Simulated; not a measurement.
A set of 12 reactions (ligand exchange), with CCSD(T)/CBS values in kJ/mol:

```json
{"reaction": "`O[SiH](F)O[SiH2]F` + `BNC` → `BN(C)[SiH2]F` + `O[SiH](O)F`", "ΔE": "73.2"}
{"reaction": "`BC[O][GaH2]` + `PP` → `P[PH][GaH2]` + `BCO`", "ΔE": "10.9"}
{"reaction": "`[CH3][Ti]([OH])([F])[F]` + HCl → `[CH3][Ti]([F])([F])[Cl]` + H₂O", "ΔE": "-26.1"}
{"reaction": "`O[Si](F)([SiH3])I` + `FC(F)(F)S` → `FC(F)(F)S[SiH3]` + `O[SiH](F)I`", "ΔE": "-55.7"}
{"reaction": "`C[Si](N)([SiH3])Cl` + H₂S → `C[Si](N)(S)Cl` + SiH₄", "ΔE": "-71.8"}
{"reaction": "`C[Si](N)([SiH3])Cl` + HCl → `C[Si](N)(Cl)Cl` + SiH₄", "ΔE": "-110.1"}
{"reaction": "`BC[O][GaH2]` + `C=C[SiH2]N` → `BN[SiH2]C=C` + `C[O][GaH2]`", "ΔE": "-143.4"}
{"reaction": "`C=C[CH2][In]([F])[F]` + HI → `[F][In]([F])[I]` + `C=CC`", "ΔE": "-139.7"}
{"reaction": "`C[Si](N)([SiH3])Cl` + `O[SiH2]CCl` → `[SiH3]O[SiH2]CCl` + `C[SiH](N)Cl`", "ΔE": "-107.7"}
{"reaction": "`[NH2][Ga]([NH2])[O][SiH3]` + H₂S → `[NH2][Ga]([NH2])[SH]` + `O[SiH3]`", "ΔE": "-11.3"}
{"reaction": "`C[SiH](F)S[SiH3]` + `O[SiH](F)[SiH3]` → `F[SiH]([SiH3])O[SiH3]` + `C[SiH](F)S`", "ΔE": "-41.9"}
{"reaction": "`[CH3][GeH]([Cl])[C]#N` + HI → `[CH3][GeH]([Cl])[I]` + `C#N`", "ΔE": "-69.3"}
```

Computed with an electronic-structure code on PBE0-D4/def2-TZVP structures; ΔE is electronic, products minus reactants. CCSD(T)/CBS is the MP2 limit (def2-TZVPP, def2-QZVPP) plus CCSD(T) − MP2 in def2-TZVPP, frozen cores. This one scheme is used for every species. Functionals use def2-TZVPP. B3LYP here is the variant with VWN-RPA as its local correlation; programs differ in this. Elements past krypton have def2 core potentials. For Ga, Ge, I, In, Ti outer-core shells are correlated without core-valence functions, which leaves a few kJ/mol of doubt a bond. Scalar relativity is left out up to krypton. Each species was taken in one conformer, which may not be the lowest. Close contacts that the SMILES don't draw, and that count in the energies: O···B 1.68 Å in `BCO`.

Q: Give the mean, mean absolute and largest difference (level minus CCSD(T)/CBS, kJ/mol) for: PBE0-D4, B3LYP-D4, ωB97X-V, ωB97M-V, PBE, PBE0, B3LYP, HF/def2-TZVPP, MP2/def2-TZVPP, CCSD/def2-TZVPP, MP2/def2-QZVPP, SCS-MP2/def2-QZVPP, MP2/CBS(def2), CCSD/CBS(def2). (An estimate is asked.)

A: Computed: 
| level | mean | mean absolute | largest |
| --- | --- | --- | --- |
| PBE0-D4 | 2.7 | 6.7 | 18.3 |
| B3LYP-D4 | 2.8 | 3.5 | 17.0 |
| ωB97X-V | 2.7 | 3.2 | 9.7 |
| ωB97M-V | 0.0 | 2.8 | -6.9 |
| PBE | 5.3 | 9.1 | 27.6 |
| PBE0 | 2.4 | 6.4 | 17.8 |
| B3LYP | 2.6 | 5.3 | 21.5 |
| HF/def2-TZVPP | -2.3 | 17.6 | 56.7 |
| MP2/def2-TZVPP | -2.4 | 4.3 | -8.4 |
| CCSD/def2-TZVPP | 2.8 | 5.0 | 12.9 |
| MP2/def2-QZVPP | -4.0 | 4.3 | -9.2 |
| SCS-MP2/def2-QZVPP | -2.4 | 5.5 | -12.6 |
| MP2/CBS(def2) | -5.1 | 5.7 | -9.7 |
| CCSD/CBS(def2) | 0.2 | 2.6 | 9.1 |

The largest T1 diagnostic in the set is 0.022, for `[CH3][Ti]([OH])([F])[F]` (customary mark 0.02).

CCSD(T)/CBS is a level of theory with its own doubt, and the functionals carry their triple-zeta basis error, so these figures describe this set and don't rank the functionals.

Wall-clock times of runs on species here (2 to 13 atoms): PBE0-D4/def2-TZVPP single point (41 runs), 0.2 to 6.5 s each on 2 to 4 threads; CCSD(T)/def2-QZVPP single point (8 runs), 0.95 to 47 s each on 2 threads, plus one NVIDIA H100 GPU for one of the runs; B97M-V/def2-TZVPP single point (39 runs), 0.55 to 21 s each on 2 to 4 threads; wB97M-V/def2-TZVPP single point (41 runs), 0.55 to 27 s each on 2 to 4 threads; PBE0-D4/def2-TZVP relaxation (41 runs), 0.6 s to 7.6 min each on 2 to 4 threads, plus one NVIDIA H100 GPU for one of the runs; PBE0-D4/def2-TZVP vibrational analysis (39 runs), 0.8 s to 5.3 min each on 2 to 4 threads, plus one NVIDIA H100 GPU for one of the runs. They ran on various AMD EPYC, Arm Neoverse and Intel Xeon processors (where recorded). Some hosts and some GPUs were shared, so the times are rough. The program was a development build.
